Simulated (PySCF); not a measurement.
The aim was a calculation of C2H3O2, doublet, geometry from GFN2-xTB with CCSD/6-31G (PySCF).

The PySCF input:
```python
from pyscf import gto, scf, cc

mol = gto.Mole()
mol.atom = '''
C    -2.62163283   -0.66270647   -0.51870440
O    -0.34669091   -1.56113285    0.09790284
C     1.62102759    0.01674292    0.36513923
O     1.55573958    2.27108059    0.09562797
H    -2.88115599    1.33152170   -0.80280309
H    -4.08824707   -2.04395767   -0.69469898
H     3.30064516   -1.09136459    0.87064677
'''
mol.basis = '6-31g'
mol.charge = 0
mol.spin = 1
mol.verbose = 4
mol.build()

mf = scf.UHF(mol)
mf.kernel()

mycc = cc.CCSD(mf)
mycc.kernel()
print('E(CCSD) = %.10f' % mycc.e_tot)
mf.analyze()
```

It wrote (shortened):

```
spin_pop of  1 O 3pz      -0.00000
spin_pop of  2 C 1s        0.00000
spin_pop of  2 C 2s       -0.00641
spin_pop of  2 C 3s       -0.00074
spin_pop of  2 C 2px       0.11610
spin_pop of  2 C 2py      -0.70285
spin_pop of  2 C 2pz      -0.10121
spin_pop of  2 C 3px       0.00095
spin_pop of  2 C 3py       0.00090
spin_pop of  2 C 3pz      -0.00187
spin_pop of  3 O 1s       -0.00000
spin_pop of  3 O 2s       -0.00819
spin_pop of  3 O 3s       -0.00105
spin_pop of  3 O 2px      -0.07860
spin_pop of  3 O 2py       0.77856
spin_pop of  3 O 2pz       0.09315
spin_pop of  3 O 3px       0.00024
spin_pop of  3 O 3py       0.00084
spin_pop of  3 O 3pz      -0.00251
spin_pop of  4 H 1s        0.01169
spin_pop of  4 H 2s        0.00010
spin_pop of  5 H 1s       -0.01631
spin_pop of  5 H 2s       -0.00018
spin_pop of  6 H 1s        0.89682
spin_pop of  6 H 2s        0.00376
 ** Mulliken Spin Density (per atom)  **
spin density of  0 C =      0.00355
spin density of  1 O =      0.01327
spin density of  2 C =     -0.69513
spin density of  3 O =      0.78243
spin density of  4 H =      0.01179
spin density of  5 H =     -0.01649
spin density of  6 H =      0.90058
 ** Mulliken pop alpha/beta on meta-lowdin orthogonal AOs **
 ** Mulliken pop       alpha | beta **
In total            16.00000 | 15.00000
 ** Mulliken atomic charges   ( Nelec_alpha | Nelec_beta ) **
charge of  0C =      0.06164  (     2.97095      2.96740 )
charge of  1O =     -0.10403  (     4.05865      4.04538 )
charge of  2C =      0.48163  (     2.41162      3.10675 )
charge of  3O =     -0.54011  (     4.66127      3.87884 )
charge of  4H =      0.05042  (     0.48069      0.46889 )
charge of  5H =      0.00304  (     0.49024      0.50672 )
charge of  6H =      0.04740  (     0.92659      0.02601 )
Dipole moment(X, Y, Z, Debye): -1.46440, -4.54591,  0.18210
```

Why isn't this the intended calculation, and what should change?

Coordinates in bohr were typed where the program reads ångström. The run doesn't converge: `UCCSD not converged`. Mend: convert the coordinates to ångström or declare the unit.
```diff
 mol.atom = '''
-C    -2.62163283   -0.66270647   -0.51870440
-O    -0.34669091   -1.56113285    0.09790284
-C     1.62102759    0.01674292    0.36513923
-O     1.55573958    2.27108059    0.09562797
-H    -2.88115599    1.33152170   -0.80280309
-H    -4.08824707   -2.04395767   -0.69469898
-H     3.30064516   -1.09136459    0.87064677
+    C    -1.387308   -0.350689   -0.274487
+    O    -0.183461   -0.826116    0.051808
+    C     0.857811    0.008860    0.193223
+    O     0.823262    1.201804    0.050604
+    H    -1.524642    0.704611   -0.424825
+    H    -2.163407   -1.081616   -0.367619
+    H     1.746626   -0.577525    0.460726
 '''
```
The mended run converges to -227.46311 Eh.
